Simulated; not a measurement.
Reaction (redistribution): `BB(N)S[SiH3]` + `BC` → `BBN` + `CBS[SiH3]`

Computed with an electronic-structure code on PBE0-D4/def2-TZVP structures; ΔE is electronic, products minus reactants. CCSD(T)/CBS is the MP2 limit (def2-TZVPP, def2-QZVPP) plus CCSD(T) − MP2 in def2-TZVPP, frozen cores. This one scheme is used for every species. DFT in def2-TZVPP. B3LYP here is the variant with VWN-RPA as its local correlation; programs differ in this. HSE06 is defined as in plane-wave codes. One conformer a species, not always the lowest. Close contacts that the SMILES don't draw, and that count in the energies: S···B 2.23 Å in `BB(N)S[SiH3]`.

```
             level  ΔE (kJ/mol)  difference from CCSD(T)/CBS
       LDA (SPW92)        -14.1                         22.2
         revPBE-D4        -22.2                         14.1
           BLYP-D4        -35.2                          1.1
         r2SCAN-D4        -27.9                          8.4
            B97M-V        -33.8                          2.5
           PBE0-D4        -28.0                          8.3
          B3LYP-D4        -38.6                         -2.3
        r2SCAN0-D4        -30.4                          5.9
          HSE06-D4        -27.9                          8.4
          BHLYP-D4        -45.5                         -9.2
      CAM-B3LYP-D4        -43.0                         -6.7
           ωB97X-V        -39.5                         -3.2
           ωB97M-V        -32.6                          3.7
            B2PLYP        -41.8                         -5.5
          PBE-QIDH        -32.1                          4.2
               PBE        -28.1                          8.2
            revPBE        -33.9                          2.4
              BLYP        -45.4                         -9.1
              PBE0        -32.2                          4.1
           r2SCANh        -30.2                          6.1
           r2SCAN0        -31.8                          4.5
             HSE06        -31.9                          4.4
             BHLYP        -52.2                        -15.9
         CAM-B3LYP        -47.4                        -11.1
           LC-ωPBE        -37.3                         -1.0
RPA@PBE/def2-TZVPP        -40.0                         -3.7
       HF/def2-SVP        -71.3                        -35.0
      MP2/def2-SVP        -36.5                         -0.2
     CCSD/def2-SVP        -47.5                        -11.2
  CCSD(T)/def2-SVP        -42.9                         -6.6
     HF/def2-TZVPP        -71.7                        -35.4
    MP2/def2-TZVPP        -29.6                          6.7
SCS-MP2/def2-TZVPP        -39.1                         -2.8
   CCSD/def2-TZVPP        -44.3                         -8.0
CCSD(T)/def2-TZVPP        -37.8                         -1.5
    MP2/def2-QZVPP        -28.9                          7.4
SCS-MP2/def2-QZVPP        -38.7                         -2.4
      HF/CBS(def2)        -72.0                        -35.7
     MP2/CBS(def2)        -28.2                          8.1
    CCSD/CBS(def2)        -42.8                         -6.5
       CCSD(T)/CBS        -36.3                            0
```

Q: What do rigid-rotor, harmonic-oscillator terms from PBE0-D4/def2-TZVP frequencies (298.15 K, 1 bar) make of the CCSD(T)/CBS value? (An estimate is asked.)

A: The calculation gave: ΔZPE = +2.1 kJ/mol, ΔH = -34.7 kJ/mol, ΔS = 6 J/(mol·K), ΔG = -36.6 kJ/mol. Modes under 50 cm⁻¹ make the entropy rough.

Largest T1 diagnostic among the species: 0.013.

In def2-TZVPP, CCSD(T) changes the Hartree–Fock value by +33.9 kJ/mol (the triples alone add +6.5 kJ/mol) and MP2 changes it by +42.1 kJ/mol. The D4 term adds +7.9 kJ/mol with B3LYP and +4.2 kJ/mol with PBE0; it sums over pairs of atoms, weighted by their polarisabilities, and B3LYP, whose exchange is more repulsive, gets the larger term. From PBE to PBE0 (25 % exact exchange), in def2-TZVPP and without D4, ΔE moves by −4.0 kJ/mol.

CCSD(T)/CBS has its own doubt, a few kJ/mol and more with outer-core shells, so smaller differences from it don't rank the levels.

Wall times of runs on species here (7 to 12 atoms): revPBE-D4/def2-TZVPP single point (4 runs), 1.2 to 3.2 s each; CCSD(T)/def2-SVP single point (4 runs), 0.81 to 4.3 s each; CAM-B3LYP-D4/def2-TZVPP single point (4 runs), 1.6 to 5.5 s each; wB97X-V/def2-TZVPP single point (4 runs), 3.7 to 13 s each; wB97M-V/def2-TZVPP single point (4 runs), 3.8 to 18 s each; PBE0-D4/def2-TZVP vibrational analysis (4 runs), 38 s to 3.4 min each. They ran on 2 to 4 threads of Arm Neoverse V1 or Intel Xeon Platinum 8488C (where recorded). Some hosts were shared with other jobs. The program was a development build.
